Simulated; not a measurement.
All-electron atom: Fm III in [Rn] 5f12 (the NIST ground configuration). Method: Dirac Kohn-Sham, BLYP, spin-unpolarised, spherical densities, point nucleus; open shells are shared between the two j in proportion to 2j + 1; speed of light set to 685.18 atomic units (5 times the physical value, a model run); computed with a radial shooting solver on a logarithmic mesh with Libxc functionals.

Normalised radial functions P(r) = r R(r) (large component), r in bohr:

r	5d5/2	6s1/2
0.0019	0.0001	0.0593
0.002554	0.0003	0.0740
0.003434	0.0006	0.0900
0.004617	0.0014	0.1051
0.006207	0.0033	0.1159
0.008345	0.0074	0.1162
0.01122	0.0164	0.0982
0.01508	0.0350	0.0538
0.02028	0.0715	-0.0198
0.02705	0.1355	-0.1079
0.03637	0.2416	-0.1789
0.04889	0.3850	-0.1711
0.06574	0.5207	-0.0404
0.08838	0.5390	0.1649
0.1188	0.3001	0.2630
0.1598	-0.2130	0.0760
0.2148	-0.7058	-0.2712
0.2888	-0.6683	-0.3226
0.3883	0.0871	0.1218
0.522	1.0218	0.5207
0.7018	1.3613	0.2307
0.9361	1.0094	-0.4985
1.258	0.4654	-0.9619
1.692	0.1335	-0.8440
2.275	0.0221	-0.4496
3.058	0.0018	-0.1476
4.112	0.0001	-0.0274
5.529	0.0000	-0.0024

5d5/2: eigenvalue -153.01 eV, 2 radial nodes at r = 0.143, 0.378 bohr, <r> = 0.748 bohr, 90 % of the charge inside 1.08 bohr. 6s1/2: eigenvalue -52.397 eV, 5 radial nodes at r = 0.0189, 0.0699, 0.171, 0.364, 0.773 bohr, <r> = 1.51 bohr, 90 % of the charge inside 2.16 bohr.

The run behind this needed 0.21 s on one thread (processor not recorded).
